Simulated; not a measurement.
Se III, configuration [Ar] 3d10 4s2 4p1.5 4d0.5 (fractional occupations, a model configuration). Calculated with a radial shooting solver on a logarithmic mesh with Libxc functionals: Dirac Kohn-Sham, LDA (Slater exchange, Perdew-Wang correlation), spin-unpolarised, spherical densities, point nucleus; open shells are shared between the two j in proportion to 2j + 1.

Normalised radial functions P(r) = r R(r) (large component), r in bohr:

| r | 5s1/2 |
|---|---|
| 0.00308 | 0.0227 |
| 0.004108 | 0.0289 |
| 0.005524 | 0.0366 |
| 0.007367 | 0.0452 |
| 0.009905 | 0.0547 |
| 0.01332 | 0.0638 |
| 0.01776 | 0.0701 |
| 0.02388 | 0.0709 |
| 0.03211 | 0.0615 |
| 0.04282 | 0.0381 |
| 0.05757 | -0.0028 |
| 0.0774 | -0.0561 |
| 0.1032 | -0.1040 |
| 0.1388 | -0.1205 |
| 0.1851 | -0.0769 |
| 0.2489 | 0.0313 |
| 0.3346 | 0.1515 |
| 0.4463 | 0.1902 |
| 0.6001 | 0.0852 |
| 0.8068 | -0.1285 |
| 1.076 | -0.3047 |
| 1.447 | -0.2923 |
| 1.945 | -0.0261 |
| 2.594 | 0.3453 |
| 3.488 | 0.5774 |
| 4.652 | 0.5088 |
| 6.254 | 0.2608 |
| 8.409 | 0.0722 |
| 11.22 | 0.0100 |
| 15.08 | 0.0005 |

5s1/2 (empty): eigenvalue -12.137 eV, 4 radial nodes at r = 0.0566, 0.231, 0.682, 1.99 bohr, <r> = 4.04 bohr, 90 % of the charge inside 5.78 bohr.

Run time: the run behind this needed 0.12 s of wall time on one thread (processor not recorded).
